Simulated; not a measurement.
Values are calculated unless marked as measured or tabulated.
Initial-state core-level shifts of the plutonium ion Pu+ when its valence configuration changes from [Rn] 5f6 7s1. Code: a radial shooting solver on a logarithmic mesh with Libxc functionals. Model: scalar-relativistic Kohn-Sham, r2SCAN, spin-polarised, spherical densities, finite nucleus; open shells are filled with parallel spins first (spin-orbit coupling, left out, can overturn this in heavy ions); meta-GGA in the generalised Kohn-Sham scheme; Fermi nuclear charge, rms radius 5.8948 fm. Shifts are changes of the shell-averaged eigenvalues in eV (positive: less bound); the change of the density at the nucleus, which sets a Mossbauer isomer shift, is in e/bohr^3, on a base of 8.022e+06.

valence               3s       3p       4p       5s  density at nucleus
5f6 6d0.5 7s0.5   +0.529   +0.529   +0.531   +0.536               -99.7
5f6 6d0.5 7p0.5   -0.174   -0.174   -0.174   -0.173              -200.7
5f4 6d2 7s1      -10.701  -10.702  -10.595  -10.406              +265.8
5f6 6d1           +1.088   +1.087   +1.091   +1.100              -199.2
5f6 7p1           -1.403   -1.403   -1.406   -1.412              -199.9
5f6 7s0.5 7p0.5   -0.727   -0.727   -0.729   -0.732              -102.5
5f3.5 6d2.5 7s1  -13.611  -13.612  -13.460  -13.183              +339.2
5f5.5 7s1.5       -3.278   -3.278   -3.264   -3.243              +158.2
5f5 7s1 7p1       -7.948   -7.948   -7.910   -7.849              +132.8

Time and hardware: 10 timed runs behind this needed 0.31 to 0.36 s of wall time each (median 0.34 s), on one thread (processor not recorded).
